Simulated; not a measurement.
The gradient vanishes at this geometry of C3H8Si (drawn as C/C=C\[SiH3]).

```xyz
12

C      1.3559    -1.0114    -0.0153
C      1.0745     0.4380    -0.2773
C     -0.1107     1.0471    -0.2050
Si    -1.7503     0.2900     0.2370
H      2.4143    -1.2367    -0.1481
H      1.0814    -1.2967     1.0036
H      0.7916    -1.6592    -0.6912
H      1.9392     1.0400    -0.5539
H     -0.1249     2.1128    -0.4303
H     -2.7162     0.4700    -0.8818
H     -2.3221     0.9684     1.4327
H     -1.6328    -1.1622     0.5297
```
Charge 0, spin multiplicity 1.

Minimum or saddle, according to PBE0/def2-TZVP, restricted as run?

First-order saddle, 166i cm⁻¹. Harmonic wavenumbers (cm⁻¹): 166i, 23, 189, 309, 464, 605, 615, 736, 762, 928, 942, 951, 969, 996, 1064, 1068, 1239, 1378, 1410, 1476, 1483, 1687, 2211, 2216, 2232, 3053, 3114, 3120, 3139, 3150. The lowest imaginary mode moves mainly H7, H6, H5. Stepping along it and relaxing lowers the energy by 1.62 kcal/mol: the bonds are kept (that point against this one: another conformation, C–C–C–H torsions 0/121/180° against 60/180°), and the point group is then Cs (minimum).
